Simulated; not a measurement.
These are the eigenvalues of the occupied orbitals of an atom or ion with whole-number occupations (hartree). All-electron calculation, scalar-relativistic Kohn-Sham, r2SCAN, spin-polarised, spherical densities, finite nucleus; meta-GGA in the generalised Kohn-Sham scheme; Fermi nuclear charge, rms radius of each element as measured or else 0.836 A^(1/3) + 0.57 fm. Program: a radial shooting solver on a logarithmic mesh with Libxc functionals.

1s down: -5946.187
1s up: -5946.187
2s up: -1175.335
2s down: -1175.333
2p up: -921.1078
2p down: -921.1060
3s down: -309.8320
3s up: -309.8319
3p down: -241.0876
3p up: -241.0876
3d up: -193.3076
3d down: -193.3067
4s up: -85.54055
4s down: -85.53943
4p up: -63.17462
4p down: -63.17385
4d up: -44.87641
4d down: -44.87528
4f up: -27.01129
4f down: -27.01019
5s up: -20.78675
5s down: -20.78305
5p up: -13.55537
5p down: -13.55272
5d up: -7.11527
5d down: -7.11348
6s up: -3.47079
6s down: -3.45500
6p up: -1.73334
6p down: -1.69186
5f up: -1.21025
5f down: -1.20173
7s up: -0.51664
7s down: -0.47174
6d up: -0.41558

Which element is it, and in what charge state? The configuration may be excited. Open shells, if any, are filled with parallel spins first.

Answer. Z = 105, dubnium, charge +1: Db+ in [Rn] 5f14 6d2 7s2. The list shows which subshells hold electrons but not how many an open one holds; the 1s level, -5946.2 hartree, gives Z - s = 109.1 by -(Z - s)^2/2, which with screening and relativity narrows Z to a few neighbours, and the depths of the outer levels then fix element, charge and occupations together.

The calculation behind this took 0.32 s of wall time on one thread (processor not recorded).
